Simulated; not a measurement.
Cost and result up the ladder for ZnMe(OMe) (C₂H₆OZn) (10 atoms). Total charge 0; singlet. Geometry: PBE-D4/def2-SVP.

```xyz
10

Zn   -0.2745    0.3813    0.4100
C    -1.8414    1.4946    0.5350
H    -2.0921    1.9385   -0.4496
H    -1.6722    2.3236    1.2520
H    -2.7171    0.9104    0.8832
O     1.2249   -0.5956    0.4680
C     1.7160   -1.4190   -0.5498
H     1.9515   -0.8782   -1.5035
H     1.0325   -2.2639   -0.8250
H     2.6725   -1.8918   -0.2203
```

The program on 4 threads of Intel Xeon on a shared host. Times are rough, and most runs start from the orbitals of an earlier one. ωB97M-V/def2-TZVP serves as the yardstick here, not as an exact answer. Differences are given only for rows in sets of like size (and for xTB, whose basis is part of the method), since another set adds its own error. Binding counts from free atoms at the same level (Zn singlet, C triplet, H doublet, O triplet; other spins of the atoms weren't run), without zero-point energy or a counterpoise term.

LC-ωPBE has ω = 0.4 bohr⁻¹. HSE06 is defined as in plane-wave codes, on full-range PBE exchange. Correlated methods freeze 12 core orbitals.

Correlated methods converge slowly with the basis.

```csv
level,functions,wall time
PBE-D4/def2-SVP,103,1.1 s
PBE0-D4/def2-SVP,103,1.6 s
BLYP-D4/def2-TZVP,177,1.7 s
PBE-D4/def2-TZVP,177,1.8 s
LC-ωPBE/def2-TZVP,177,1.9 s
PBE-D4/def2-TZVPD,219,2.2 s
BHLYP-D4/def2-TZVP,177,2.7 s
HSE06-D4/def2-TZVP,177,2.8 s
CAM-B3LYP-D4/def2-TZVP,177,2.9 s
PBE0-D4/def2-TZVPD,219,3.3 s
r2SCAN-D4/def2-TZVP (with forces),177,3.7 s
r2SCAN-D4/def2-TZVPD,219,3.8 s
ωB97M-V/def2-TZVP,177,5.5 s
CCSD(T)/def2-TZVP,177,45 s
```

Problem. Estimate what each level gives for the binding energy per atom (eV).

Solution. 
```csv
level,binding energy per atom (eV),difference from ωB97M-V/def2-TZVP (eV)
PBE-D4/def2-SVP,3.64,–
PBE0-D4/def2-SVP,3.57,–
BLYP-D4/def2-TZVP,3.50,-0.02
PBE-D4/def2-TZVP,3.59,0.06
LC-ωPBE/def2-TZVP,3.55,0.02
PBE-D4/def2-TZVPD,3.59,0.06
BHLYP-D4/def2-TZVP,3.41,-0.12
HSE06-D4/def2-TZVP,3.53,0.00
CAM-B3LYP-D4/def2-TZVP,3.54,0.01
PBE0-D4/def2-TZVPD,3.53,0.00
r2SCAN-D4/def2-TZVP (with forces),3.55,0.02
r2SCAN-D4/def2-TZVPD,3.55,0.02
ωB97M-V/def2-TZVP,3.53,0.00
CCSD(T)/def2-TZVP,3.41,-0.12
```
